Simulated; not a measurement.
Correlation energies from several functionals, in hartree. Species: Fr84+ [He] 2s1; Ag [Kr] 4d10 5s1; Xe [Xe]; Zr4+ [Kr]; Lu3+ [Xe] 4f14. All-electron calculation, non-relativistic Kohn-Sham, exchange-only PBE, spin-polarised, spherical densities, point nucleus. Program: a radial shooting solver on a logarithmic mesh with Libxc functionals. Every spin shell is full or empty, so the densities are truly spherical. Functionals are evaluated on that one density, not self-consistently.

\begin{tabular}{lrrrrr}
functional & Fr84+ & Ag & Xe & Zr4+ & Lu3+ \\ \hline
PW92 & -0.40848 & -4.4384 & -5.1759 & -3.4733 & -7.1102 \\
VWN5 & -0.40897 & -4.4580 & -5.1978 & -3.4889 & -7.1401 \\
PZ & -0.40934 & -4.4359 & -5.1765 & -3.4716 & -7.1140 \\
Wigner & -0.12002 & -2.4902 & -2.8805 & -1.9382 & -3.6998 \\
Chachiyo & -0.40588 & -4.3782 & -5.1086 & -3.4268 & -7.0305 \\
PBEsol & -0.077981 & -2.7970 & -3.2926 & -2.1161 & -4.6297 \\
LYP & -0.096983 & -2.3630 & -2.7444 & -1.8257 & -3.7128 \\
PW91 & -0.099352 & -2.6673 & -3.1443 & -2.0171 & -4.4373 \\
TPSS & -0.057319 & -2.4703 & -2.9157 & -1.8571 & -4.1264 \\
revTPSS & -0.059074 & -2.5013 & -2.9513 & -1.8812 & -4.1612 \\
SCAN & -0.063624 & -2.4737 & -2.9046 & -1.8424 & -4.1777 \\
Tao-Mo & -0.041693 & -2.3831 & -2.8153 & -1.7766 & -4.0304 \\
\end{tabular}

Cost: 5 timed runs behind this needed 0.04 to 0.22 s of wall time each (median 0.17 s), on one thread (processor not recorded).
